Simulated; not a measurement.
Calculated with an electronic-structure code (gas phase, PBE0-D4/def2-TZVP geometries, no zero-point term in ΔE). CCSD(T)/CBS is the MP2 limit (def2-TZVPP, def2-QZVPP) plus CCSD(T) − MP2 in def2-TZVPP, frozen cores. def2 core potentials past Kr. For Ga, Te outer-core shells are correlated without core-valence functions, which leaves a few kJ/mol of doubt a bond. Scalar relativity is left out up to krypton. One conformer a species, not always the lowest. Close contacts that the SMILES don't draw, and that count in the energies: Ga···O 2.21 Å in `OB[NH][GaH2]`.

Consider the ligand exchange at a B–Te bond: `OB[TeH]` + `[NH2][GaH2]` → `OB[NH][GaH2]` + H₂Te.

`OB[TeH]`:

Z-matrix (Å, degrees):
```
B
Te 1 2.170
O 1 1.347 2 123.3
H 1 1.193 2 118.6 3 -180.0
H 2 1.653 1 92.1 3 180.0
H 3 0.960 1 116.4 2 -0.0
```

`[NH2][GaH2]`:

Z-matrix (Å, degrees):
```
N
Ga 1 1.813
H 1 1.006 2 124.1
H 1 1.006 2 124.0 3 -180.0
H 2 1.561 1 116.7 3 -180.0
H 2 1.561 1 116.7 3 0.0
```

`OB[NH][GaH2]`:

```xyz
9

O    -0.763   -0.695   -0.668
B    -0.852   -0.349    0.707
N     0.230    0.446    1.008
Ga    1.093    0.509   -0.701
H    -1.429   -1.249   -1.072
H    -1.757   -0.743    1.382
H     0.431    0.841    1.907
H     2.260   -0.507   -0.950
H     0.787    1.747   -1.611
```

H₂Te:

```xyz
3

Te    0.724   -0.178    0.222
H    -0.775   -0.825    0.502
H     0.051    1.003   -0.724
```

```tsv
species	CCSD(T)/CBS(def2) energy (Eh)
`OB[TeH]`	-369.55161
`[NH2][GaH2]`	-1981.05479
`OB[NH][GaH2]`	-2081.71470
H₂Te	-268.91024
```

(1) Work out ΔE.

Largest T1 diagnostic among the species: 0.014.

Results:

(1) ΔE = (-2081.71470) + (-268.91024) − (-369.55161) − (-1981.05479) = -0.01854 Eh = -48.7 kJ/mol.

At CCSD(T), def2-SVP lies −20.6 kJ/mol from the extrapolated value and def2-TZVPP −8.1 kJ/mol. Leaving LDA and LC-ωPBE aside and taking each functional with its dispersion term where it has one, the values, not all of them listed here, spread over 21.4 kJ/mol, from BHLYP-D4 to revPBE-D4. LDA lies −18.4 kJ/mol from PBE without D4. From PBE to PBE0 (25 % exact exchange), in def2-TZVPP and without D4, ΔE moves by −9.1 kJ/mol.

Wall-clock times of runs on species here (3 to 9 atoms): revPBE-D4/def2-TZVPP single point (4 runs), 0.3 to 8.1 s each on 2 to 4 threads; BHLYP-D4/def2-TZVPP single point (4 runs), 0.3 to 9.1 s each on 2 to 4 threads; LC-wPBE/def2-TZVPP single point (3 runs), 0.45 to 8.6 s each on 2 to 4 threads; CCSD(T)/def2-QZVPP single point (2 runs), 3 to 34 s each on 2 to 4 threads; MP2/def2-QZVPP single point (2 runs), 26 to 33 s each on 2 threads; PBE0-D4/def2-TZVP vibrational analysis (4 runs), 1.5 s to 2.4 min each on 2 to 4 threads. They ran on various AMD EPYC, Arm Neoverse and Intel Xeon processors (where recorded). Some hosts were shared with other jobs. The program was a development build.
